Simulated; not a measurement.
Bh101+, configuration [He] 2s2 2p2.

Calculated with a radial shooting solver on a logarithmic mesh with Libxc functionals: Dirac Kohn-Sham, PBE, spin-unpolarised, spherical densities, point nucleus; open shells fill j = l - 1/2 first.

Energy parts (eV):
part                       energy
total                  -571585.70
kinetic                 937253.93
electron-nucleus      -1522256.13
Hartree                  18125.98
exchange-correlation     -4709.48

Orbitals (lengths in bohr, moments of r in powers of bohr; <r^-3> diverges for s and p1/2; r(max) is where P^2 peaks):
1s1/2: occ. 2; eigenvalue (eV) -184569.3; r(max) 0.005876; <r^4> 8.089e-08; small-component weight 1.86e-01
2s1/2: occ. 2; eigenvalue (eV) -46741.50; r(max) 0.03706; <r^4> 9.097e-06; small-component weight 4.71e-02
2p1/2: occ. 2; eigenvalue (eV) -46066.59; r(max) 0.02483; <r^4> 4.804e-06; small-component weight 4.68e-02
2p3/2: occ. 0; eigenvalue (eV) -37097.22; <r^-3> 67020; r(max) 0.03558; <r^4> 0.00001208; small-component weight 3.73e-02
3s1/2: occ. 0; eigenvalue (eV) -19342.49; r(max) 0.1008; <r^4> 0.0002442; small-component weight 1.93e-02
3p1/2: occ. 0; eigenvalue (eV) -19137.06; r(max) 0.09132; <r^4> 0.0001893; small-component weight 1.92e-02
3p3/2: occ. 0; eigenvalue (eV) -16515.47; <r^-3> 22320; r(max) 0.1095; <r^4> 0.0003461; small-component weight 1.65e-02
3d3/2: occ. 0; eigenvalue (eV) -16379.49; <r^-3> 4361; r(max) 0.08064; <r^4> 0.0001817; small-component weight 1.63e-02
3d5/2: occ. 0; eigenvalue (eV) -15830.49; <r^-3> 2985; r(max) 0.08532; <r^4> 0.0002148; small-component weight 1.57e-02

The highest occupied level is 2p1/2 at -46067 eV. Summed over all electrons, <r^2> = 0.007706 bohr^2, which gives a Langevin (diamagnetic) susceptibility term of -0.0061 x 10^-6 cm^3/mol. For comparison, the ionisation energy in NIST's Atomic Spectra Database is 46100 eV (theoretical). In exact Kohn-Sham theory the highest level is minus the ionisation energy, but local and semilocal functionals leave it too shallow, through self-interaction and a potential that decays too fast; potentials with the right tail come closer.

Beside tabulated values, note that spin-unpolarised runs miss the spin-polarisation part of the exchange energy of open shells.

The run behind this took 0.04 s (wall time) on one thread (processor not recorded).
